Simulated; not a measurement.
The numbers below are computed, except where a source is named.
Species: the calcium ion Ca2+. Configuration: [Ar].

Code: a radial shooting solver on a logarithmic mesh with Libxc functionals. Model: scalar-relativistic Kohn-Sham, PBE, spin-polarised, spherical densities, finite nucleus; Fermi nuclear charge, rms radius 3.4776 fm.

Energy parts (eV):
total: -18494.431
kinetic: 18620.781
electron-nucleus: -43651.038
Hartree: 7506.293
exchange-correlation: -970.467

Orbitals (lengths in bohr, moments of r in powers of bohr):
| orbital | occ. | eigenvalue (eV) | <r> |
|---|---|---|---|
| 1s | 2 | -3964.953 | 0.07685 |
| 2s | 2 | -429.8269 | 0.3643 |
| 2p | 6 | -350.2037 | 0.3277 |
| 3s | 2 | -62.2359 | 1.152 |
| 3p | 6 | -43.0597 | 1.258 |
| 3d | 0 | -15.9333 | 1.741 |

The highest occupied level is 3p at -43.060 eV. Summed over all electrons, <r^2> = 15.34 bohr^2, which gives a Langevin (diamagnetic) susceptibility term of -12.2 x 10^-6 cm^3/mol. The electron density at the nucleus is 6189 e/bohr^3 (large components only).

Cost: the run behind this took 2.6 s (wall time) on one thread (processor not recorded).
